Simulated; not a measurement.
A set of 12 reactions (ligand exchange), with CCSD(T)/CBS values in kJ/mol:

```tsv
reaction	ΔE
`O[SiH](F)[O][GeH3]` + `O[SiH](O)O` → `O[SiH](O)O[SiH](O)F` + `[OH][GeH3]`	1.4
`OC([SiH3])[TeH]` + `SS` → `[SiH3]SS` + `OC[TeH]`	-66.0
`O[SiH2]B(F)F` + `[NH2][ZnH]` → `O[SiH2][NH][ZnH]` + `FBF`	-123.9
`O[SiH](F)[SiH2][SiH3]` + `C=NC=N` → `C=N/C=N/[SiH3]` + `O[SiH](F)[SiH3]`	-29.8
`C[N](C)[Sn]([OH])([N](C)C)[N](C)C` + HCl → `C[N](C)[Sn]([Cl])([N](C)C)[N](C)C` + H₂O	-79.7
`[BH2][GeH2][OH]` + HBr → `[BH2][GeH2][Br]` + H₂O	-66.3
`N[C@@H](F)[Si@@H](O)F` + `NBS` → `O[SiH](F)NBS` + `NCF`	-90.0
`C[CH2][Mg][Cl]` + H–F → `[F][Mg][Cl]` + `CC`	-200.5
`[OH][AlH][SbH][Cl]` + CH₃NH₂ → `C[NH][AlH][OH]` + `[Cl][SbH2]`	-26.6
`[OH][Al]([OH])[SH]` + `CNC` → `C[N](C)[Al]([OH])[OH]` + H₂S	27.5
`C[SiH](O)[SiH2]O` + `O[SiH2][SiH3]` → `O[SiH2]O[SiH2][SiH3]` + `C[SiH2]O`	-145.4
`N[SiH2]CBCl` + CH₃OH → `COBCl` + `C[SiH2]N`	-118.9
```

Gas-phase electronic energies from the program, PBE0-D4/def2-TZVP geometries. CCSD(T)/CBS adds triple-zeta CCSD(T) − MP2 to the extrapolated MP2 energy (def2 sets, frozen cores). This one scheme is used for every species. DFT in def2-TZVPP. B3LYP here is the variant with VWN-RPA as its local correlation; programs differ in this. Elements past krypton have def2 core potentials. For Br, Ge, Mg, Sb, Sn, Te outer-core shells are correlated without core-valence functions, which leaves a few kJ/mol of doubt a bond. Scalar relativity is left out up to krypton. One conformer a species, not always the lowest.

Question: Give the mean, mean absolute and largest difference (level minus CCSD(T)/CBS, kJ/mol) for: PBE-D4, r2SCAN-D4, PBE0-D4, ωB97X-V, B2PLYP, PBE, r2SCAN, PBE0, B3LYP, SCS-MP2/def2-TZVPP, CCSD(T)/def2-TZVPP, HF/def2-QZVPP, MP2/CBS(def2), CCSD/CBS(def2). (An estimate is asked.)

Answer: Computed: 
```
             level   mean  mean absolute  largest
            PBE-D4    8.6            9.4     29.3
         r2SCAN-D4    0.6            4.3    -10.9
           PBE0-D4    4.7            6.7     18.8
           ωB97X-V    0.7            4.0     -9.6
            B2PLYP   -1.8            4.6    -10.0
               PBE    8.9            9.9     29.8
            r2SCAN    0.8            4.8    -11.7
              PBE0    5.0            6.3     19.4
             B3LYP   -0.1            6.3     13.3
SCS-MP2/def2-TZVPP   -3.7            5.9    -11.9
CCSD(T)/def2-TZVPP    0.1            2.6      6.7
     HF/def2-QZVPP  -11.4           13.1    -29.5
     MP2/CBS(def2)   -3.1            3.9    -10.7
    CCSD/CBS(def2)   -1.3            1.5     -4.0
```

The largest T1 diagnostic in the set is 0.016, for `[NH2][ZnH]` (customary mark 0.02).

CCSD(T)/CBS is a level of theory with its own doubt, and the functionals carry their triple-zeta basis error, so these figures describe this set and don't rank the functionals.

Wall times of runs on species here (2 to 30 atoms): PBE-D4/def2-TZVPP single point (47 runs), 0.2 to 9.5 s each on 2 to 11 threads, plus one NVIDIA H100 GPU for 3 of the runs; r2SCAN-D4/def2-TZVPP single point (47 runs), 0.45 to 18 s each on 2 to 11 threads, plus one NVIDIA H100 GPU for 3 of the runs; wB97X-V/def2-TZVPP single point (47 runs), 0.4 to 14 s each on 2 to 11 threads, plus one NVIDIA H100 GPU for 3 of the runs; MP2/def2-QZVPP single point (31 runs), 4.9 to 41 s each on 2 to 11 threads, plus one NVIDIA H100 GPU for 3 of the runs; PBE0-D4/def2-TZVP relaxation (47 runs), 0.6 s to 7.6 min each on 2 to 11 threads, plus one NVIDIA H100 GPU for 3 of the runs; PBE0-D4/def2-TZVP vibrational analysis (36 runs), 0.8 s to 5 min each on 2 to 4 threads. They ran on various AMD EPYC, Arm Neoverse and Intel Xeon processors (where recorded). Some hosts and some GPUs were shared, and the program was a development build.
